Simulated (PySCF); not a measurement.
From one molecule to another.

First species: C5H9N.
Geometry (GFN2-xTB, Å), atoms numbered from 1 in this order:
```
atom  x, y, z in Å
C1     0.7625   -1.2839    2.3197
N2     0.4408   -0.7427    1.3425
C3     0.0509   -0.0863    0.1557
C4    -0.8362    1.1029    0.5364
C5     1.3168    0.3896   -0.5636
C6    -0.7227   -1.0851   -0.7104
H7    -1.1534    1.6297   -0.3600
H8    -1.7185    0.7609    1.0734
H9    -0.2901    1.7940    1.1752
H10    1.0496    0.9006   -1.4853
H11    1.8767    1.0758    0.0686
H12    1.9571   -0.4567   -0.8045
H13   -1.0384   -0.6073   -1.6345
H14   -0.0962   -1.9408   -0.9538
H15   -1.6035   -1.4427   -0.1812
```

Second species: C7H8NP.
SMILES: `C=Cc1ncc(C)cp1`

Levels: wB97X-D/def2-SVPD for dipole moment, HOMO energy, LUMO energy, HOMO–LUMO gap, static isotropic polarisability and electronic spatial extent ⟨r²⟩ about the centre of nuclear charge; TDDFT wB97X-D/def2-SVPD for lowest singlet excitation; TDA wB97X-D/def2-SVPD for lowest triplet excitation (Tamm–Dancoff); GFN2-xTB for rotational constant A and rotational constant C. Geometries: GFN2-xTB. Each species is one conformer at its optimised geometry, gas phase, non-relativistic unless stated; the electronic structure was computed with PySCF and density fitting.

The conformers computed, where there is a choice (atom-mapped SMILES and torsion angles):
- `[CH2:1]=[CH:2][c:3]1[n:4][cH:5][c:6]([CH3:7])[cH:8][p:9]1`: C1–C2–C3–N4 180°

```csv
property,column X,column Y
dipole moment,1.93 D,4.04 D
HOMO energy,-8.32 eV,-10.48 eV
LUMO energy,-0.34 eV,2.09 eV
HOMO–LUMO gap,7.98 eV,12.57 eV
lowest singlet excitation,3.75 eV,8.14 eV
lowest triplet excitation (Tamm–Dancoff),2.69 eV,6.10 eV
static isotropic polarisability,118.3 au,64.9 au
electronic spatial extent ⟨r²⟩ about the centre of nuclear charge,1501 bohr²,574 bohr²
rotational constant A,3.541 GHz,4.542 GHz
rotational constant C,0.758 GHz,2.987 GHz
```

Q: Which column belongs to which species?

A: Column X is the second species and column Y the first. The first has 15 atoms and 46 electrons, the second 17 and 72.

Q: How does each property change from the first species to the second?

A: dipole moment -2.11 D; HOMO energy +2.16 eV; LUMO energy -2.43 eV; HOMO–LUMO gap -4.59 eV; lowest singlet excitation -4.39 eV; lowest triplet excitation (Tamm–Dancoff) -3.41 eV; static isotropic polarisability +53.4 au; electronic spatial extent ⟨r²⟩ about the centre of nuclear charge +927 bohr²; rotational constant A -1.001 GHz; rotational constant C -2.229 GHz.

On the first: The principal polarisabilities are 60.6, 60.6 and 73.4 au; their mean is the isotropic value. The 8 singlets span 8.14 to 9.26 eV, and their oscillator strengths add up to 0.33.

On the second: No computed singlet falls in the visible range (750 to 380 nm, 1.65 to 3.26 eV); S1 lies 0.49 eV above its blue end. The principal polarisabilities are 68.9, 113.5 and 172.6 au; their mean is the isotropic value. GFN2-xTB frequencies show an imaginary mode (32i cm⁻¹), so this geometry is no minimum at that level.

Run times: of two timed runs behind this (TDDFT wB97X-D/def2-SVPD; inputs of 15 to 17 atoms), the shorter took 30 s of wall time and the longer 3 min, on one thread (processor not recorded).
